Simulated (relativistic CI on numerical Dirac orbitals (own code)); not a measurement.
## Line list: Electric-dipole lines, Mt CIV

These numbers are calculated, not measured: Dirac-Coulomb-Breit CI, orbitals from a KLI potential per configuration, QED by a radiative potential, unscaled Slater integrals (own radial code, finite nucleus).

CI space (outside the closed core 1s2): 2s²2p², 2s2p³, 2p⁴, 2s²2p3s, 2s²2p3p, 2s²2p3d, 2p³3s, 2p³3p, 2s2p²3s, 2p³3d, 2s2p²3p, 2s²2p4s, 2s²2p4p, 2s2p²3d, 2s²3s², 2s²2p4d. Levels of other configurations are missing.

```
λ vac (nm)            Lower               Upper   A (s⁻¹)        gf  Branching (%)
   0.03942   2s²2p² ¹D2 [3]   2s²2p3d ³F°3 [80]  8.57e+15  1.40e+00           94.8
   0.03959   2s2p³ ³P°2 [4]   2s2p²3d ³P1 [100]  1.03e+16  7.23e-01           89.4
   0.03961   2s2p³ ³P°2 [4]    2s2p²3d ³D2 [97]  9.23e+15  1.08e+00           84.8
   0.03962   2s2p³ ¹P°1 [5]   2s2p²3d ³F2 [108]  1.10e+16  1.29e+00           87.8
   0.03962   2s²2p² ³P0 [1]   2s²2p3d ³D°1 [31]  1.13e+16  7.99e-01           89.2
   0.03962   2s2p³ ³P°2 [4]    2s2p²3d ³D3 [96]  9.34e+15  1.54e+00           91.8
   0.04301   2s²2p² ¹D2 [3]   2s2p²3p ³D°3 [54]  3.32e+15  6.45e-01           99.3
   0.05545   2s2p³ ³D°3 [9]   2s2p²3d ³F4 [133]  2.52e+15  1.05e+00           71.9
   0.05558   2s²2p² ³P2 [6]  2s²2p3d ³D°3 [113]  1.24e+16  4.01e+00           99.8
   0.05563   2s²2p² ³P2 [6]  2s²2p3d ¹D°2 [112]  5.47e+15  1.27e+00           99.5
   0.05574   2s2p³ ⁵S°2 [8]   2s2p²3d ³F3 [120]  8.70e+15  2.84e+00           89.8
   0.05576   2s2p³ ³D°3 [9]   2s2p²3d ³F4 [124]  9.70e+15  4.07e+00           99.0
   0.05576   2s2p³ ³D°3 [9]   2s2p²3d ³D3 [123]  5.58e+15  1.82e+00           72.3
   0.05576   2s2p³ ⁵S°2 [8]   2s2p²3d ³P2 [119]  4.96e+15  1.15e+00           76.1
   0.05576   2s²2p² ³P1 [2]   2s²2p3d ³P°2 [37]  6.86e+15  1.60e+00           89.8
   0.05579   2s²2p² ¹D2 [3]   2s²2p3d ³F°3 [36]  7.61e+15  2.49e+00           99.9
   0.05580   2s²2p² ¹S0 [7]  2s²2p3d ¹P°1 [114]  7.68e+15  1.08e+00           90.9
   0.05583  2s2p³ ³P°1 [13]   2s2p²3d ³D2 [138]  5.85e+15  1.37e+00           68.8
   0.05584  2s2p³ ³S°1 [12]   2s2p²3d ³P2 [136]  9.49e+15  2.22e+00           78.9
   0.05584  2s2p³ ¹D°2 [11]   2s2p²3d ¹F3 [135]  1.04e+16  3.42e+00           90.5
   0.05586   2s2p³ ³P°2 [4]    2s2p²3d ³D3 [38]  7.63e+15  2.50e+00           99.9
   0.05598     2p⁴ ³P2 [14]    2p³3d ³D°3 [141]  1.23e+16  4.03e+00           93.6
   0.05603     2p⁴ ³P2 [14]    2p³3d ³D°2 [140]  5.42e+15  1.27e+00           86.6
   0.05620   2s2p³ ¹P°1 [5]    2s2p²3d ³D2 [39]  6.86e+15  1.62e+00           88.1
   0.11877   2s2p³ ³P°2 [4]        2p⁴ ³P2 [14]  6.74e+14  7.12e-01           51.1
   0.11912   2s²2p² ³P1 [2]     2s2p³ ³S°1 [12]  1.23e+15  7.86e-01           91.9
   0.11927   2s²2p² ¹D2 [3]     2s2p³ ¹D°2 [11]  1.24e+15  1.32e+00           91.9
   0.11964   2s²2p² ³P0 [1]      2s2p³ ¹P°1 [5]  8.93e+14  5.75e-01          100.0
   0.12004  2s2p³ ¹D°2 [11]        2p⁴ ¹D2 [27]  1.22e+15  1.32e+00           60.7
   0.12061   2s2p³ ¹P°1 [5]        2p⁴ ³P2 [14]  6.45e+14  7.03e-01           48.9
```

Terms are leading LS components. Brackets give the number of a level in order of energy, since labels repeat. The list gives strong lines, with weight on those to low levels, without lines whose two gauges differ by over a factor of 2.5, among the lowest 154 of 263 levels, so that lines to higher ones, which can be the strongest, are missing. Levels whose partners in the same complex of configurations lie outside the list can be far off, and so can their lines. Rates are taken at the computed energies, electric ones in the length gauge.

At this charge energies of transitions that change n are usually good to better than 1 %, and those within a shell (Δn = 0) to a few per cent.

Question: From the table, what is the radiative lifetime of 2p⁴ ³P2?

Answer: The listed rates from this level add up to about 1.32e+15 s⁻¹, 100 % of its decay; with all channels τ = 7.58e-16 s.

LS names give the leading component of a level, which can be under half, so a name can repeat, a term be missing and a line seem to break the LS rules.

The calculation behind this took 0.9 s of wall time on one thread (processor not recorded).
